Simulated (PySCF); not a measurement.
Spinor energies of Rn⁶⁷⁺ (radon, charge +67)

Start: [Ar] 3d1; 3d5/2 filled at m_j = +5/2. Calculated with PySCF 2.14 in an even-tempered Gaussian basis (15 s from 23 bohr⁻², ratio 2.8; 13 p from 30 bohr⁻², ratio 2.8; 8 d from 30 bohr⁻², ratio 2.8; 3 f from 92 bohr⁻², ratio 3): generalised Hartree-Fock with the X2C-1e Hamiltonian and a Gaussian nucleus; one run each with spin-orbit coupling (SO) screened by Boettger's factors, then bare. This is a chosen level, not necessarily the ground level.

```tsv
spinor shell	electrons	ε, screened SO (eV)	ε, bare SO (eV)	weight of nominal j (bare SO)	rms radius, bare SO (bohr)
1s1/2	2	-104338.6	-104336.3	1.000	0.0169
2s1/2	2	-23416.7	-23416.2	1.000	0.0677
2p1/2	2	-22743.7	-22805.8	1.000	0.0568
2p3/2	4	-19951.5	-19934.8	1.000	0.0655
3s1/2	2	-9107.8	-9107.7	1.000	0.167
3p1/2	2	-8832.8	-8848.7	1.000	0.157
3p3/2	4	-8108.3	-8103.8	1.000	0.173
3d5/2	1	-7645.2	-7637.2	1.000	0.150
```

```csv
quantity,screened SO,bare SO
E (hartree),-18518.01806,-18520.46107
M_J,5/2,5/2
⟨J²⟩,8.750,8.750
⟨L²⟩,6.113,6.120
⟨S²⟩,0.863,0.869
```

Each row is a mean over spinors that exchange with the open shell spreads, by up to 32.438 eV (3p3/2).

Breit and QED terms are absent; they matter most for the inner s and p1/2 levels.

Densities and radii are taken from the X2C orbitals without a picture-change correction, which distorts them close to the nucleus.
